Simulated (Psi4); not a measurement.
C₆H₇, charge +1, singlet, at a GFN2-xTB geometry (a state made from the parent by changing its charge). Base run: SVWN/6-31G in Psi4 1.11.

The Psi4 input:
```
memory 2 GB

molecule {
1 1
  C    -0.78987311   -1.14159049    0.06111148
  C     0.56046502   -1.29367047    0.22561054
  C     1.40035903   -0.17551598    0.17286881
  C     0.89539825    1.11119779   -0.04588995
  C    -0.45024024    1.29702185   -0.21419859
  C    -1.37617678    0.17248506   -0.16988361
  H    -1.45061302   -1.99634301    0.09942031
  H     0.98628658   -2.27117768    0.39633386
  H     2.46545691   -0.30901153    0.30435096
  H     1.57421795    1.95025323   -0.08024965
  H    -0.85430503    2.28523317   -0.38395338
  H    -2.16951941    0.36691078    0.57358255
  H    -1.99111696    0.15456846   -1.08719675
}

set basis 6-31g

energy('svwn')
print_variables()
```

Variants of this job, named by their change:

```csv
change,ΔE vs base (mEh),SCF cycles,grid points,basis functions
base,0.000,10,273730,68
scf_type = direct,0.037,12,273730,68
scf_type = out_of_core,0.037,10,273730,68
dft_radial_points = 35,0.011,10,130307,68
scf_type = mem_df,0.000,10,273730,68
damping_percentage = 20,-0.001,21,273730,68
scf_type = disk_df,0.000,10,273730,68
soscf = true,0.000,7,273730,68
guess = modhuckel,0.000,11,273730,68
d_convergence = 1e-8,0.000,12,273730,68
guess = sapgau,0.000,10,273730,68
diis_max_vecs = 15,0.000,10,273730,68
scf_type = pk,0.037,10,273730,68
```
